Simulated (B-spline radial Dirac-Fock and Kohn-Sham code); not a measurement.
# Magnetic form factor of the 6d shell of Mt

System: neutral meitnerium, [Rn] 5f14 6d9 (not the ground configuration).

Input file task.json (cfg lists n, l and occupation; rrms is the nuclear radius in fm):

```json
{"items": [{
  "Z": 109,
  "q": 0,
  "cfg": [[1, 0, 2], [2, 0, 2], [2, 1, 6], [3, 0, 2], [3, 1, 6], [3, 2, 10], [4, 0, 2], [4, 1, 6], [4, 2, 10], [4, 3, 14], [5, 0, 2], [5, 1, 6], [5, 2, 10], [5, 3, 14], [6, 0, 2], [6, 1, 6], [6, 2, 9]],
  "A": 277,
  "rrms": 6.0196,
  "do": ["scatter"],
  "s": [0.0, 0.05, 0.1, 0.15, 0.2, 0.25, 0.3, 0.35, 0.4, 0.45, 0.5, 0.6, 0.7, 0.8, 0.9, 1.0, 1.1, 1.2, 1.4, 1.6, 1.8, 2.0, 2.5, 3.0, 3.5, 4.0, 5.0, 6.0],
  "pz": [0, 0.1, 0.13, 0.18, 0.23, 0.31, 0.41, 0.55, 0.73, 0.97, 1.3, 1.7, 2.3, 3.0, 4.0, 5.3, 7.1, 9.4, 12.0, 17.0, 22.0],
  "hv_scatter": [1000, 5000, 8047.8, 17479.3, 20000, 30000, 200000, 500000]
}]}
```

Launch: `python xray_run.py task.json out`

Model: Dirac-Fock orbitals of the configuration average with a finite nucleus. Program: a B-spline atomic structure program. ⟨j_K⟩ is the integral of the 6d radial density with the spherical Bessel function j_K(4πsr), s = sin θ/λ.

```
s (Å⁻¹)     ⟨j0⟩     ⟨j2⟩     ⟨j4⟩
      0   1.0000   0.0000   0.0000
   0.05   0.9104   0.0349   0.0006
    0.1   0.6938   0.1113   0.0077
   0.15   0.4492   0.1792   0.0262
    0.2   0.2448   0.2126   0.0520
   0.25   0.1027   0.2111   0.0772
    0.3   0.0186   0.1857   0.0962
   0.35  -0.0221   0.1486   0.1065
    0.4  -0.0344   0.1092   0.1083
   0.45  -0.0307   0.0733   0.1031
    0.5  -0.0198   0.0439   0.0929
    0.6   0.0041   0.0071   0.0655
    0.7   0.0177  -0.0061   0.0383
    0.8   0.0199  -0.0057   0.0177
    0.9   0.0155  -0.0002   0.0051
      1   0.0091   0.0054  -0.0008
    1.1   0.0034   0.0090  -0.0022
    1.2  -0.0004   0.0102  -0.0009
    1.4  -0.0022   0.0077   0.0035
    1.6  -0.0001   0.0033   0.0060
```

Radial moments of the shell: ⟨r²⟩ = 5.148, ⟨r⁴⟩ = 54.83, ⟨r⁶⟩ = 1150 in powers of bohr.

Values without a named source are computed, but for edge energies of neutral atoms, which are taken from tables.
